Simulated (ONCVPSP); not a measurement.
thorium (Th), ONCV: configuration errors across variants

thorium (Th), optimised norm-conserving Vanderbilt (ONCV), made with ONCVPSP 4.0.1 (PBE, scalar-relativistic). Core [Xe] 4f14 5d10, reference 6s2 6p6 6d2.5 7s1.5. Waves: 6s+7s: rc 2.55 bohr, ncon 4, nbas 8, qcut 5.7 1/bohr, 2 projectors; 6p: rc 2.45 bohr, ncon 3, nbas 7, qcut 6.2 1/bohr, 2 projectors, debl 1.8 Ha; 6d: rc 3.90 bohr, ncon 4, nbas 8, qcut 4.9 1/bohr, 2 projectors, debl 2.1 Ha; f scattering state at 0.07 Ha: rc 3.40 bohr, ncon 4, nbas 8, qcut 3.6 1/bohr, 3 projectors, debl 2.8 Ha. Local part: polynomial inside 2.25 bohr (lpopt 5, dvloc0 2 Ha). Core correction: polynomial model core, fcfact 0.45.

In the f channel the program set the typed energies aside and used -0.121, 2.679, 5.479 Ha.

All-electron excitation energies from the reference (eV): (1) 6s2 6p6 6d2 7s2 -0.686; (2) 6s2 6p6 6d2 7s1 6.200; (3) 6s2 6p6 6d2 7s0 18.383; (4) 6s1 6p6 6d2 7s2 50.154.

4 further variants failed, have other tests or another functional or relativity, and are left out.

A true bound ghost makes a file unfit for plane-wave use even where its test errors are small: the radial tests pick states by their node count and pass the ghost by.

Errors AE − PS in meV (a dash: test not solved or not reliable):

| change | (1) | (2) | (3) | (4) | bound ghosts | GHOST(+) flags above zero |
| --- | --- | --- | --- | --- | --- | --- |
| base | -0.2 | -0.6 | -6.3 | -166 | f | f |
| core correction polynomial model core, fcfact 0.78 | -0.2 | -0.6 | -6.3 | -167 | f | f |
| all radii but the core radius scaled by about 0.91 (s 2.32, p 2.22, d 3.54, f 3.08 bohr); local potential polynomial inside 2.04 bohr (lpopt 5, dvloc0 2 Ha) | +0.2 | -0.6 | -7.1 | -109 | p | s, p |

Task: Give the same row for: d: qcut 6.7.

Result: +1.2, +5.4, +17, -164; bound ghosts: f; GHOST(+) flags above zero: d, f.

Cost: 4 timed runs behind this took 4.8 to 5.3 s of wall time each, on one thread (processor not recorded).
